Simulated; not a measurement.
Values are calculated unless marked as measured or tabulated.
Q: Valence configurations of Es II (all share [Rn]). Level of theory: scalar-relativistic Kohn-Sham, BLYP, spin-polarised, spherical densities, finite nucleus; open shells are filled with parallel spins first (spin-orbit coupling, left out, can overturn this in heavy ions); Fermi nuclear charge, rms radius 5.85 fm (estimated from 0.836 A^(1/3) + 0.57 fm) (a radial shooting solver on a logarithmic mesh with Libxc functionals). Order these by energy: 5f10 6d2; 5f11 6d1; 5f11.5 7s0.5; 5f10 7s1 7p1; 5f11 7s1; 5f10 6d1 7s1; 5f10 7s2; 5f12; 5f11 7p1; 5f10.5 6d0.5 7s1.

A: From the lowest, in eV above it: 5f11 7s1 0.000; 5f11.5 7s0.5 0.214; 5f12 1.136; 5f10.5 6d0.5 7s1 2.053; 5f10 7s2 2.832; 5f11 6d1 3.205; 5f11 7p1 4.529; 5f10 6d1 7s1 4.705; 5f10 7s1 7p1 7.394; 5f10 6d2 7.448. NIST lists [Rn] 5f11 7s1 as the ground configuration; this level of theory agrees among the configurations tried. The energies are those of spherical high-spin densities, not of single terms.

Cost: 10 timed runs behind this needed 0.35 to 0.37 s of wall time each (median 0.35 s), on one thread (processor not recorded).
